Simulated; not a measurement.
Species: the einsteinium ion Es16+. Configuration: [Hg] 5f3 (the NIST ground configuration). Method: scalar-relativistic Kohn-Sham, r2SCAN, spin-polarised, spherical densities, finite nucleus; open shells are filled with parallel spins first (spin-orbit coupling, left out, can overturn this in heavy ions); meta-GGA in the generalised Kohn-Sham scheme; Fermi nuclear charge, rms radius 5.85 fm (estimated from 0.836 A^(1/3) + 0.57 fm); computed with a radial shooting solver on a logarithmic mesh with Libxc functionals.

Normalised radial functions P(r) = r R(r), r in bohr:

r,5p up,5d up,5d down
0.001029,0.0080,0.0000,0.0000
0.001188,0.0101,0.0001,0.0001
0.001373,0.0126,0.0001,0.0001
0.001572,0.0156,0.0001,0.0001
0.001816,0.0195,0.0002,0.0002
0.002097,0.0244,0.0003,0.0003
0.002403,0.0301,0.0004,0.0004
0.002775,0.0375,0.0006,0.0006
0.003205,0.0466,0.0009,0.0009
0.003672,0.0572,0.0013,0.0013
0.00424,0.0708,0.0019,0.0019
0.004897,0.0873,0.0027,0.0027
0.00561,0.1060,0.0038,0.0038
0.006479,0.1294,0.0055,0.0056
0.007483,0.1571,0.0080,0.0080
0.008573,0.1872,0.0112,0.0113
0.009901,0.2235,0.0161,0.0162
0.01143,0.2637,0.0229,0.0230
0.0131,0.3045,0.0319,0.0320
0.01513,0.3488,0.0448,0.0450
0.01747,0.3914,0.0624,0.0626
0.02002,0.4262,0.0845,0.0848
0.02312,0.4520,0.1151,0.1155
0.0267,0.4594,0.1544,0.1550
0.03059,0.4423,0.2005,0.2013
0.03533,0.3909,0.2592,0.2601
0.0408,0.2992,0.3269,0.3281
0.04674,0.1732,0.3962,0.3976
0.05398,0.0022,0.4692,0.4709
0.06234,-0.1938,0.5321,0.5341
0.07142,-0.3793,0.5698,0.5718
0.08249,-0.5414,0.5706,0.5726
0.09526,-0.6268,0.5143,0.5159
0.1091,-0.6010,0.3964,0.3976
0.126,-0.4391,0.1998,0.2002
0.1456,-0.1462,-0.0581,-0.0588
0.1668,0.2072,-0.3284,-0.3301
0.1926,0.5787,-0.5925,-0.5950
0.2224,0.8380,-0.7699,-0.7728
0.2548,0.8883,-0.8020,-0.8045
0.2943,0.6839,-0.6560,-0.6573
0.3399,0.2369,-0.3279,-0.3272
0.3894,-0.3180,0.1038,0.1067
0.4497,-0.9030,0.6044,0.6090
0.5194,-1.3362,1.0427,1.0473
0.595,-1.5161,1.3139,1.3162
0.6872,-1.4484,1.3998,1.3991
0.7936,-1.1826,1.2869,1.2845
0.9093,-0.8523,1.0520,1.0487
1.05,-0.5203,0.7472,0.7448
1.213,-0.2702,0.4616,0.4611
1.389,-0.1236,0.2545,0.2554
1.605,-0.0444,0.1146,0.1161
1.853,-0.0127,0.0424,0.0436
2.123,-0.0031,0.0135,0.0142
2.452,-0.0005,0.0031,0.0034
2.832,-0.0001,0.0005,0.0006
3.244,0.0000,0.0001,0.0001
3.747,0.0000,0.0000,0.0000

5p up: eigenvalue -584.98 eV, 3 radial nodes at r = 0.0541, 0.154, 0.361 bohr, <r> = 0.643 bohr, 90 % of the charge inside 0.908 bohr. 5d up: eigenvalue -436.67 eV, 2 radial nodes at r = 0.141, 0.378 bohr, <r> = 0.722 bohr, 90 % of the charge inside 1.03 bohr. 5d down: eigenvalue -432.72 eV, 2 radial nodes at r = 0.141, 0.377 bohr, <r> = 0.721 bohr, 90 % of the charge inside 1.03 bohr.

Cost: the run behind this took 0.34 s on one thread (processor not recorded).
